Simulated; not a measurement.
Bonds to the group Y in Y-Ge(OH)3. Isolated molecules, 0 K electronic values unless said otherwise. Each species was relaxed from one start; no search for lower structures was made at this level. Strings in code marks are SMILES.

The hole reorganisation energy (four-point) from two functionals at the same geometries (B3LYP-D3(BJ)/def2-SVP), both: PBE-D3(BJ)/def2-TZVP and B3LYP-D3(BJ)/def2-TZVP. B3LYP has the VWN-RPA correlation part, as in Gaussian.

| species | PBE-D3(BJ)/def2-TZVP (eV) |
|---|---|
| Y = n-butyl | 1.241 |
| Y = vinyl (`C=[CH][Ge]([OH])([OH])[OH]`) | 1.288 |
| Y = allyl | 1.225 |

What does B3LYP-D3(BJ)/def2-TZVP give for each?


- Y = n-butyl: 1.520
- Y = vinyl (`C=[CH][Ge]([OH])([OH])[OH]`): 1.579
- Y = allyl: 1.445
Over these rows, drawn at random from the members with no instability flagged (it was tested for open shells, ions and some series alone), PBE minus B3LYP-D3(BJ): mean -0.264 eV, from -0.291 eV to -0.221 eV.
